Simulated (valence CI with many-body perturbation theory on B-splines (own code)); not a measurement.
# Energy levels of Es XVIII

Calculated by configuration interaction combined with many-body perturbation theory (CI+MBPT): four valence electrons over a frozen Dirac-Fock core [Xe] 4f14 5d10, a basis of 7 s, 7 p, 7 d, 7 f, 4 g, 2 h functions for each j, with the one-electron correlation potential Σ1 (screened to all orders), the two-electron term Σ2, the three-electron term Σ3, Breit, model QED; selected single and double excitations, second order for the rest, scaled by the run's own slope (own B-spline code, finite nucleus).

No measured levels were compared; by estimate terms of the open shell hold to a few per cent of their energy, and close levels can change places; configurations with another count of f electrons can be misplaced by thousands of cm⁻¹.

Levels 136 to 180 of 236, with energies above the lowest level, (5f5/2^2 6s^2) J=4. "Leading %" is the weight of the configuration and term that name the level; weights of strongly mixed levels are sums over their largest components and can fall short. In the jj column 3d3/2^4 stands for four electrons in 3d with j = 3/2. Lifetimes count E1, E2, E3, M1 and M2 decay at the calculated energies, and are blank where another channel may lead or the interval is too uncertain; long ones can be off by a factor of two.

| No. | Configuration | Term | J | E (cm⁻¹) | Leading % | Lifetime | Leading jj |
| --- | --- | --- | --- | --- | --- | --- | --- |
| 136 | 5f³6s | ³F° | 4 | 299880 | 72 | 2.57 ns | 5f5/2 5f7/2^2 6s (37 %) |
| 137 | 5f³6s | ³D° | 1 | 300010 | 48 | 1.02 ns | 5f7/2^3 6s (57 %) |
| 138 | 5f²6s6p | ³I° | 5 | 300060 | 31 | 364 ps | 5f7/2^2 6s 6p1/2 (62 %) |
| 139 | 5f²6s6p | ³I° | 7 | 300670 | 29 | 427 ps | 5f7/2^2 6s 6p1/2 (55 %) |
| 140 | 5f³6s | ¹G° | 4 | 302190 | 25 | 845 ps | 5f7/2^3 6s (41 %) |
| 141 | 5f³6s | ³D° | 2 | 302200 | 29 | 3.24 ns | 5f7/2^3 6s (50 %) |
| 142 | 5f³6s | ³D° | 3 | 302560 | 25 | 628 ps | 5f7/2^2 6s 6p1/2 (32 %) |
| 143 | 5f³6s | ³G° | 5 | 304700 | 66 | 1.52 ns | 5f5/2 5f7/2^2 6s (54 %) |
| 144 | 5f³6s | ³D° | 3 | 306660 | 57 | 1.79 ns | 5f5/2 5f7/2^2 6s (58 %) |
| 145 | 5f²6s6p | ³D° | 1 | 306860 | 33 | 425 ps | 5f5/2 5f7/2 6s 6p1/2 (48 %) |
| 146 | 5f³6s | ³G° | 4 | 307130 | 59 | 671 ps | 5f5/2 5f7/2^2 6s (48 %) |
| 147 | 5f²6s6p | ³K° | 6 | 307390 | 21 | 319 ps | 5f7/2^2 6s 6p1/2 (60 %) |
| 148 | 5f³6s | ¹H° | 5 | 308350 | 47 | 5.05 ns | 5f7/2^3 6s (59 %) |
| 149 | 5f³6s | ¹F° | 3 | 309760 | 48 | 891 ps | 5f5/2 5f7/2^2 6s (38 %) |
| 150 | 5f³6s | ¹D° | 2 | 312090 | 34 | 1.62 ns | 5f7/2^3 6s (48 %) |
| 151 | 6s²6p² | ¹D | 2 | 313640 | 34 | 2.88 μs | 6s^2 6p1/2 6p3/2 (57 %) |
| 152 | 5f³6s | ³G° | 3 | 315780 | 25 | 249 ps | 5f7/2 6s 6p1/2^2 (50 %) |
| 153 | 5f³6s | ¹F° | 3 | 316720 | 19 | 482 ps | 5f7/2^2 6s 6p1/2 (52 %) |
| 154 | 5f³6s | ¹G° | 4 | 317580 | 70 | 1.02 ns | 5f5/2 5f7/2^2 6s (49 %) |
| 155 | 5f²6s6p | ³P° | 1 | 321000 | 33 | 258 ps | 5f7/2^2 6s 6p1/2 (70 %) |
| 156 | 5f²6s6p | ³D° | 2 | 321650 | 24 | 464 ps | 5f7/2^2 6s 6p1/2 (50 %) |
| 157 | 5f²6s6p | ³P° | 0 | 331830 | 85 | 7.67 ns | 5f7/2^2 6s 6p1/2 (86 %) |
| 158 | 5f³6s | ³F° | 2 | 339580 | 94 | 5.20 ns | 5f5/2 5f7/2^2 6s (74 %) |
| 159 | 5f³6s | ³F° | 3 | 341080 | 78 | 1.70 ns | 5f5/2 5f7/2^2 6s (53 %) |
| 160 | 5f³6s | ³F° | 4 | 341390 | 74 | 1.29 ns | 5f7/2^3 6s (54 %) |
| 161 | 5f²6s6p | ³P° | 1 | 348320 | 60 | 297 ps | 5f7/2^2 6s 6p1/2 (86 %) |
| 162 | 5f³6s | ¹F° | 3 | 352620 | 83 | 1.27 ns | 5f7/2^3 6s (37 %) |
| 163 | 5f⁴ | ⁵I | 4 | 438090 | 62 | 4.66 ns | 5f5/2^4 (75 %) |
| 164 | 5f⁴ | ³F | 2 | 446670 | 27 | 544 ps | 5f5/2^4 (67 %) |
| 165 | 5f³6p | ⁵K | 5 | 446990 | 50 | 145 ps | 5f5/2^3 6p1/2 (92 %) |
| 166 | 5f²6s6p | ⁵H° | 4 | 449870 | 37 | 670 ps | 5f5/2^2 6s 6p3/2 (93 %) |
| 167 | 5f²6s6p | ⁵G° | 3 | 451770 | 37 | 280 ps | 5f5/2^2 6s 6p3/2 (95 %) |
| 168 | 5f⁴ | ⁵I | 5 | 452460 | 82 | 12.2 ns | 5f5/2^3 5f7/2 (86 %) |
| 169 | 5f²6s6p | ⁵H° | 5 | 453110 | 38 | 1.42 ns | 5f5/2^2 6s 6p3/2 (81 %) |
| 170 | 5f²6s6p | ⁵D° | 0 | 456800 | 74 | 4.00 ns | 5f5/2^2 6s 6p3/2 (87 %) |
| 171 | 5f²6s6p | ⁵G° | 2 | 457020 | 72 | 2.20 ns | 5f5/2^2 6s 6p3/2 (92 %) |
| 172 | 5f²6s6p | ⁵D° | 1 | 458340 | 55 | 993 ps | 5f5/2^2 6s 6p3/2 (84 %) |
| 173 | 5f³6p | ³H | 4 | 460150 | 18 | 219 ps | 5f5/2^3 6p1/2 (50 %) |
| 174 | 5f²6s6p | ⁵I° | 6 | 460280 | 34 | 11.5 ns | 5f5/2^2 6s 6p3/2 (61 %) |
| 175 | 5f²6s6p | ⁵F° | 2 | 461610 | 29 | 1.05 ns | 5f5/2^2 6s 6p3/2 (80 %) |
| 176 | 5f⁴ | ⁵I | 6 | 461740 | 69 | 16.0 ns | 5f5/2^3 5f7/2 (58 %) |
| 177 | 5f⁴ | ⁵F | 1 | 462260 | 64 | 2.48 ns | 5f5/2^3 5f7/2 (87 %) |
| 178 | 5f³6p | ³H | 4 | 463450 | 16 | 279 ps | 5f5/2^3 5f7/2 (39 %) |
| 179 | 5f⁴ | ⁵F | 2 | 464940 | 25 | 511 ps | 5f5/2^3 5f7/2 (62 %) |
| 180 | 5f²6s6p | ³F° | 4 | 465430 | 20 | 172 ps | 5f5/2^2 6s 6p3/2 (67 %) |

Where two levels of one J and parity lie close, their mixing, g and order are uncertain.

Run time: the calculation behind this took 5.1 min of wall time on one thread of Intel Xeon at 2.3 GHz. The host was shared with other jobs, which can slow a run.
